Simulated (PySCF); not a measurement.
B(F)3(MeCN) (C2H3BF3N), SMILES CC#N.FB(F)F (of its parts, which are bonded in the computed structure), neutral, multiplicity 1.

Coordinates come from a B3LYP-D3(BJ)/def2-SVP optimisation. The structure was generated by enumeration; whether it is a known compound was not checked.

Two levels are set side by side: PBE/def2-TZVP (PySCF) and PBE0/def2-TZVP (PySCF). Same geometry, gas phase. Differences are taken from unrounded values.

```
quantity                       PBE0
---------------------------  ------
orbital gap (eV)               9.57
highest occupied level (eV)  -10.26
lowest empty level (eV)       -0.70
dipole moment (D)              8.35
mean polarisability (bohr³)    43.6
```

**Question.** What does PBE give, and how far is it from PBE0? (An estimate is asked for; the answer gives what the named calculation found.)

**Answer.** 
```csv
quantity,PBE,PBE minus PBE0
orbital gap (eV),6.32,-3.25
highest occupied level (eV),-8.11,2.16
lowest empty level (eV),-1.79,-1.10
dipole moment (D),8.15,-0.20
mean polarisability (bohr³),46.2,2.5
```

PBE's occupied levels lie high since its potential decays too fast outside the molecule; exact exchange lowers them and widens the gap. PBE's more diffuse valence density responds more strongly to a field. Differences between two approximate levels are no errors against the true value.

Rough cost on one machine, each run with all the roots and properties that it gave: PBE0 against PBE within a factor of 2.
